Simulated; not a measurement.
Ionisation of the radon ion Rn21+, [Kr] 4d10 4f14 5s2 5p3, to [Kr] 4d10 4f14 5s2 5p2 as the strength of local exchange is varied. All-electron calculation, Dirac Kohn-Sham, Slater X-alpha exchange (alpha = 2/3 is LDA exchange), no correlation, spin-unpolarised, spherical densities, finite nucleus; open shells fill j = l - 1/2 first; Fermi nuclear charge, rms radius 5.6915 fm. Program: a radial shooting solver on a logarithmic mesh with Libxc functionals.

[
 {"alpha": "0.559", "E(Rn21+) (hartree)": "-23364.3582", "exchange (hartree)": "-322.1539", "IE (eV)": "552.94", "-e of the level emptied (eV)": "538.66 (5p3/2)", "<r> of it (bohr)": "0.7998"},
 {"alpha": "0.577", "E(Rn21+) (hartree)": "-23374.7338", "exchange (hartree)": "-332.6624", "IE (eV)": "553.90", "-e of the level emptied (eV)": "539.62 (5p3/2)", "<r> of it (bohr)": "0.7991"},
 {"alpha": "0.6", "E(Rn21+) (hartree)": "-23387.9976", "exchange (hartree)": "-346.1023", "IE (eV)": "555.12", "-e of the level emptied (eV)": "540.84 (5p3/2)", "<r> of it (bohr)": "0.7981"},
 {"alpha": "0.667", "E(Rn21+) (hartree)": "-23426.6749", "exchange (hartree)": "-385.3317", "IE (eV)": "558.69", "-e of the level emptied (eV)": "544.43 (5p3/2)", "<r> of it (bohr)": "0.7952"},
 {"alpha": "0.684", "E(Rn21+) (hartree)": "-23436.4978", "exchange (hartree)": "-395.3040", "IE (eV)": "559.60", "-e of the level emptied (eV)": "545.34 (5p3/2)", "<r> of it (bohr)": "0.7945"},
 {"alpha": "1.008", "E(Rn21+) (hartree)": "-23624.4298", "exchange (hartree)": "-586.8016", "IE (eV)": "577.01", "-e of the level emptied (eV)": "562.83 (5p3/2)", "<r> of it (bohr)": "0.7809"}
]

NIST Atomic Spectra Database: 580 +/- 30 eV (theoretical). The central value is not met in this range of alpha. Spin polarisation and multiplet splitting are left out, so open shells lie too high by an amount that depends on their filling.

Beside tabulated values, note that spin-unpolarised runs miss the spin-polarisation part of the exchange energy of open shells.

Timing: 12 timed runs behind this took 0.12 s of wall time each, on one thread (processor not recorded).
